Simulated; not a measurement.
The numbers below are computed, except where a source is named.
All-electron atom: the francium ion Fr77+ in [Ne].

Code: a radial shooting solver on a logarithmic mesh with Libxc functionals. Model: Dirac Kohn-Sham, exchange-only PBE, spin-unpolarised, spherical densities, finite nucleus; Fermi nuclear charge, rms radius 5.6951 fm.

Energy parts (eV):
total: -434281.81
kinetic: 543017.18
electron-nucleus: -999963.44
Hartree: 27323.59
exchange: -4659.14

Orbitals (lengths in bohr, moments of r in powers of bohr; <r^-3> diverges for s and p1/2):
[
 {"orbital": "1s1/2", "occ.": "2", "eigenvalue (eV)": "-108853.3", "<r^-3>": "-", "<r^4>": "2.613e-07"},
 {"orbital": "2s1/2", "occ.": "2", "eigenvalue (eV)": "-25750.46", "<r^-3>": "-", "<r^4>": "0.00003403"},
 {"orbital": "2p1/2", "occ.": "2", "eigenvalue (eV)": "-25191.06", "<r^-3>": "-", "<r^4>": "0.00001952"},
 {"orbital": "2p3/2", "occ.": "4", "eigenvalue (eV)": "-22180.19", "<r^-3>": "30000", "<r^4>": "0.00003318"}
]

The highest occupied level is 2p3/2 at -22180 eV. For comparison, the ionisation energy in NIST's Atomic Spectra Database is 22330 eV (theoretical). In exact Kohn-Sham theory the highest level is minus the ionisation energy, but local and semilocal functionals leave it too shallow, through self-interaction and a potential that decays too fast; potentials with the right tail come closer.

Run time: the calculation behind this took 0.04 s on one thread (processor not recorded).
